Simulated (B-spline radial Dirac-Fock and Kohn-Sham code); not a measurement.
## Scattering functions of No³⁺

System: nobelium as No³⁺, [Rn] 5f13.

These are calculated numbers from an atomic code on a B-spline grid; the model is configuration-average Dirac-Fock orbitals. f₀ is the Fourier transform of the spherical electron density, S the Waller-Hartree incoherent function, and s = sin θ/λ.

```
s (Å⁻¹)      f₀       S
      0  99.000   0.000
   0.05  98.151   0.922
    0.1  95.730   3.332
   0.15  92.075   6.453
    0.2  87.629   9.623
   0.25  82.828  12.568
    0.3  78.019  15.300
   0.35  73.431  17.896
    0.4  69.185  20.392
   0.45  65.321  22.782
    0.5  61.831  25.059
    0.6  55.835  29.306
    0.7  50.891  33.222
    0.8  46.741  36.843
    0.9  43.200  40.185
      1  40.134  43.287
    1.1  37.435  46.188
    1.2  35.018  48.890
    1.4  30.779  53.632
    1.6  27.097  57.471
    1.8  23.880  60.612
      2  21.135  63.317
    2.5  16.347  69.123
      3  13.744  74.050
    3.5  12.052  78.068
      4  10.562  81.183
      5   7.893  85.509
      6   6.107  88.451
```

f₀ starts at the number of electrons, 99, and has fallen to half at s ≈ 0.73 Å⁻¹. The sum of ⟨r²⟩ over the electrons is 46.69 bohr².
